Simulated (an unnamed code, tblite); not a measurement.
Cost and result up the ladder for Al(OMe2)H3 (C₂H₉AlO) (13 atoms). The state is a singlet with charge 0. Geometry: PBE0-D4/def2-SVP.

```tsv
atom	x (Å)	y (Å)	z (Å)
Al1	-0.112	1.808	0.364
O2	-0.144	-0.100	-0.245
C3	-0.947	-1.037	0.455
C4	1.024	-0.650	-0.835
H5	-1.823	-0.495	0.831
H6	-0.385	-1.473	1.298
H7	-1.268	-1.835	-0.233
H8	1.691	-1.062	-0.060
H9	0.741	-1.441	-1.547
H10	1.531	0.164	-1.368
H11	0.565	2.457	-0.937
H12	0.814	1.665	1.670
H13	-1.686	2.000	0.607
```

The unnamed code on 4 threads of Arm Neoverse N1 on a shared host; xTB runs through tblite on one thread. Times are rough, summed over both states, and most runs start from the orbitals of an earlier one. PBE0-D4/def2-TZVP serves as the yardstick here, not as an exact answer. The other state is a doublet.

The xTB rows come from tblite. HOMO above LUMO, or a gap near zero within one spin, warns that the state may not be the lowest or that an electron is smeared out.

Run but left out: PBE-D4/def2-TZVP (charge +1 doublet: an occupied level 0.17 eV above an empty one).

Raw xTB energies of ions are shifted by several eV.

```
                            level  functions  vertical IE (eV)  difference from PBE0-D4/def2-TZVP (eV)                                     remarks
                         GFN1-xTB         39             14.24                                    4.58                                           –
                PBE0-D4/def2-TZVP        184              9.66                                    0.00                                           –
r2SCAN-D4/def2-TZVP (with forces)        184              9.45                                   -0.21  gap within one spin near zero (+1 doublet)
                         GFN2-xTB         30             13.41                                    3.75                                           –
```

(1) Estimate how long each takes.

## Answers

(1) PBE0-D4/def2-TZVP 11 s; r2SCAN-D4/def2-TZVP (with forces) 17 s. On shared hardware such times vary by a factor of up to 3.
